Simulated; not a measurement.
Results of a calculation; reference values are marked as such.
Coulomb parameter of the 5f shell of the einsteinium ion Es3+ in the model configuration [Rn] 5f9 6d1, as a second difference U = [E(n + 1) + E(n - 1) - 2 E(n)] / (1)^2 with all orbitals relaxed. "Bare": the charge of the atom changes with n. "Screened": the 6d shell takes up the change at fixed total charge, which measures U(5f,5f) + U(6d,6d) - 2 U(5f,6d). Level of theory: scalar-relativistic Kohn-Sham, PBE, spin-unpolarised, spherical densities, point nucleus (a radial shooting solver on a logarithmic mesh with Libxc functionals).

case         configuration  E - E(n) (eV)
start         [Rn] 5f9 6d1          0.000
bare +1      [Rn] 5f10 6d1        -30.911
bare -1       [Rn] 5f8 6d1         46.847
screened +1      [Rn] 5f10        -11.986
screened -1   [Rn] 5f8 6d2         15.154

U(bare) = 15.937 eV, U(screened by 6d) = 3.168 eV, against the Slater integral F0(5f,5f) = 23.346 eV with frozen orbitals.

Run times: 5 timed runs behind this needed 0.26 to 0.27 s of wall time each (median 0.26 s), on one thread (processor not recorded).
